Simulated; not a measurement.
BeMe(SeMe) (C2H6BeSe). Charge 0, multiplicity 1. Geometry r2SCAN-D4/def2-SVP, basis def2-TZVP.

| atom | x (Å) | y (Å) | z (Å) |
| --- | --- | --- | --- |
| Be1 | 0.884 | 0.289 | -0.206 |
| C2 | 0.970 | 0.975 | -1.732 |
| H3 | 0.433 | 1.938 | -1.802 |
| H4 | 0.553 | 0.319 | -2.518 |
| H5 | 2.016 | 1.181 | -2.028 |
| Se6 | 0.790 | -0.551 | 1.651 |
| C7 | -1.148 | -0.972 | 1.642 |
| H8 | -1.745 | -0.052 | 1.622 |
| H9 | -1.344 | -1.509 | 2.578 |
| H10 | -1.408 | -1.619 | 0.795 |

| run | HOMO (eV) | LUMO (eV) |
| --- | --- | --- |
| A | -5.75 | -1.29 |
| B | -5.52 | -1.61 |
| C | -6.61 | -0.77 |
| D | -9.03 | 1.60 |
| E | -9.22 | 1.36 |
| F | -6.76 | -0.58 |

LC-ωPBE has ω = 0.4 bohr⁻¹.

Problem. The runs used HF, LC-ωPBE, PBE, PBE0, r2SCAN, r2SCAN0. Estimate which is which.

Solution. A r2SCAN (0 % exact exchange); B PBE (0 % exact exchange); C PBE0 (25 % exact exchange); D HF (100 % exact exchange); E LC-ωPBE (range-separated); F r2SCAN0 (25 % exact exchange). Exact exchange lowers occupied and raises empty levels; among semilocal functionals meta-GGAs tend to open the gap a little, and such runs are hard to tell apart. The gap grows from 3.90 eV (PBE) to 10.63 eV (HF).

Cost: 6 timed runs behind this (inputs of 10 atoms) needed 2.3 to 4.4 s of wall time each (median 3.1 s), on 4 threads of AMD EPYC 7R43. For example: LC-wPBE/def2-TZVP single point, 2.7 s; r2SCAN-D4/def2-TZVP single point, 3.5 s. This isn't a like-for-like benchmark. The hosts were shared, and the program was a development build.
